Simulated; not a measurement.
Reactions of CH7AlBFGe (`FC[BH][GeH2][AlH2]`).

Gas-phase electronic energies from the program, PBE0-D4/def2-TZVP geometries. CCSD(T)/CBS adds triple-zeta CCSD(T) − MP2 to the extrapolated MP2 energy (def2 sets, frozen cores). This one scheme is used for every species, atoms too. DFT in def2-TZVPP. B3LYP here is the variant with VWN-RPA as its local correlation; programs differ in this. Open shells (•) are unrestricted, without spin–orbit coupling. Spin–orbit coupling would lower the free atoms: a little for Al, B, C, F; clearly for Ge. Elements past krypton have def2 core potentials. Bonds to Ge, I, Se are less sure, by a few kJ/mol each and by 10 to 20 or more in all where they break to atoms, as the def2 sets lack core-valence functions. Scalar relativity is left out up to krypton. One conformer a species, not always the lowest. Close contacts that the SMILES don't draw, and that count in the energies: Al···F 2.14 Å in `FC[BH][AlH2]`.

| reaction | ωB97M-V (eV) | ωB97X-V (eV) | PBE-D4 (eV) | B3LYP-D4 (eV) | CCSD(T)/CBS(def2) (eV) |
| --- | --- | --- | --- | --- | --- |
| `FC[BH][GeH2][AlH2]` + HI → `FCBI` + `[AlH2][GeH3]` | -0.72 | -0.72 | -0.68 | -0.71 | -0.72 |
| `FC[BH][GeH2][AlH2]` → Al• + B• + C• + F• + Ge• + 7 H• | 38.30 | 38.57 | 38.65 | 38.27 | 38.35 |
| `FC[BH][GeH2][AlH2]` + `BN=C` → `[AlH2][GeH3]` + `BN=CBCF` | -0.11 | -0.10 | -0.07 | -0.12 | -0.04 |
| `FC[BH][GeH2][AlH2]` + NH₃ → `NBCF` + `[AlH2][GeH3]` | -1.57 | -1.55 | -1.45 | -1.56 | -1.46 |
| `FC[BH][GeH2][AlH2]` + H–F → `FBCF` + `[AlH2][GeH3]` | -1.50 | -1.51 | -1.33 | -1.49 | -1.35 |
| `FC[BH][GeH2][AlH2]` → `FC[BH][AlH2]` + `[GeH2]` | 2.03 | 2.18 | 2.24 | 2.04 | 2.21 |
| `FC[BH][GeH2][AlH2]` + `COC` → `C[O][GeH2][AlH2]` + `CBCF` | -1.06 | -1.04 | -0.91 | -1.03 | -1.00 |
| `FC[BH][GeH2][AlH2]` + H₂O → `OBCF` + `[AlH2][GeH3]` | -1.48 | -1.47 | -1.32 | -1.46 | -1.34 |
| `FC[BH][GeH2][AlH2]` + `C[SeH]` → `C[Se]BCF` + `[AlH2][GeH3]` | -0.87 | -0.87 | -0.86 | -0.87 | -0.88 |
| `FC[BH][GeH2][AlH2]` + `CON` → `NBCF` + `C[O][GeH2][AlH2]` | -3.91 | -3.85 | -3.68 | -3.89 | -3.90 |

Largest T1 diagnostic: 0.018, for Al•.

Wall-clock times of runs on species here (2 to 12 atoms): PBE-D4/def2-TZVPP single point (20 runs), 0.2 to 3.6 s each; B3LYP-D4/def2-TZVPP single point (20 runs), 0.25 to 7.5 s each; B97M-V/def2-TZVPP single point (16 runs), 0.45 to 9 s each; wB97M-V/def2-TZVPP single point (20 runs), 0.55 to 19 s each; PBE0-D4/def2-TZVP relaxation (20 runs), 0.76 to 95 s each; PBE0-D4/def2-TZVP vibrational analysis (16 runs), 0.8 s to 1.7 min each. They ran on 2 to 4 threads of various AMD EPYC, Arm Neoverse and Intel Xeon processors (where recorded). Some hosts were shared, so the times are rough. The program was a development build.
